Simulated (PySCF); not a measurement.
## Atomic charges by several schemes

Compound: C3H2F3O3S (charge -1).
SMILES with atom numbers: `[O:1]=[S:2](=[O:3])([O-:4])[CH2:5][C:6]([F:7])=[C:8]([F:9])[F:10]` (hydrogens: H11, H12 on C5)

Structure used (GFN2-xTB), in Å, numbered top down from 1:
```
atom  x, y, z in Å
O1    -1.8593    1.0436    1.3143
S2    -1.7000    0.1421    0.1893
O3    -2.6557    0.3479   -0.8888
O4    -1.4625   -1.2460    0.5374
C5    -0.0701    0.6898   -0.6246
C6     0.9970    0.2175    0.2294
F7     1.3157    0.9943    1.2915
C8     1.6202   -0.9563    0.1317
F9     2.5523   -1.4332    0.9723
F10    1.4863   -1.7857   -0.9094
H11   -0.1353    1.7686   -0.6723
H12   -0.0874    0.2167   -1.5967
```

Density: PBE0/pcSseg-1 (PySCF); schemes: Mulliken, IAO, Hirshfeld and ESP-fitted. One conformer (not necessarily the lowest) at the GFN2-xTB geometry, without solvent, vibrations or thermal averaging. The pcSseg-1 basis has no diffuse functions, a weakness for an anion.

**Question.** Do the Mulliken, IAO, Hirshfeld and ESP-fitted schemes agree on where the charge is highest?

**Answer.** All schemes agree: Mulliken S2 (+1.147); IAO S2 (+2.198); Hirshfeld S2 (+0.440); ESP-fitted S2 (+1.248).

**Question.** At which atom do the 4 schemes differ most?

**Answer.** At S2: from +0.440 (Hirshfeld) to +2.198 e (IAO), 1.758 e apart.

**Question.** Give the atomic charges in each scheme.

**Answer.** In e:

| atom | environment | Mulliken | IAO | Hirshfeld | ESP-fitted |
| --- | --- | --- | --- | --- | --- |
| O1 | oxygen bonded to S | -0.622 | -0.961 | -0.416 | -0.651 |
| S2 | sulfonyl sulfur | +1.147 | +2.198 | +0.440 | +1.248 |
| O3 | oxygen bonded to S | -0.635 | -0.971 | -0.423 | -0.691 |
| O4 | oxygen bonded to S | -0.622 | -0.962 | -0.409 | -0.631 |
| C5 | sp3 carbon bound to sulfur | -0.363 | -0.528 | -0.135 | -0.481 |
| C6 | vinylic C–F carbon | +0.103 | +0.209 | +0.032 | -0.050 |
| F7 | vinyl fluorine | -0.283 | -0.273 | -0.097 | -0.115 |
| C8 | =CF2 carbon | +0.533 | +0.474 | +0.118 | +0.356 |
| F9 | vinyl fluorine | -0.277 | -0.262 | -0.102 | -0.181 |
| F10 | vinyl fluorine | -0.263 | -0.259 | -0.084 | -0.161 |
| H11 | methylene hydrogen | +0.140 | +0.166 | +0.038 | +0.190 |
| H12 | methylene hydrogen | +0.141 | +0.169 | +0.036 | +0.168 |

Mean size of the charges over all atoms: IAO 0.619 e, Mulliken 0.428 e, ESP-fitted 0.410 e, Hirshfeld 0.194 e. Each set sums to the total charge, -1, to within 0.001 e. The Mulliken scheme gives each basis function's population to the atom it is centred on and halves the overlap population of two atoms between them.

**Question.** How closely do the schemes follow one another over all atoms?

**Answer.** Correlation coefficient and root-mean-square difference: IAO with ESP-fitted 0.99, 0.331 e; Mulliken with ESP-fitted 0.98, 0.106 e; Mulliken with IAO 0.98, 0.353 e; Hirshfeld with ESP-fitted 0.96, 0.298 e; IAO with Hirshfeld 0.96, 0.607 e; Mulliken with Hirshfeld 0.96, 0.286 e.

**Question.** How many electrons does the ESP-fitted scheme count on F7?

**Answer.** Z − q = 9 − (-0.115) = 9.115.

Cost: the PBE0/pcSseg-1 NMR shielding run behind this (12 atoms in its input) took 34 s (wall time) on one thread (processor not recorded).
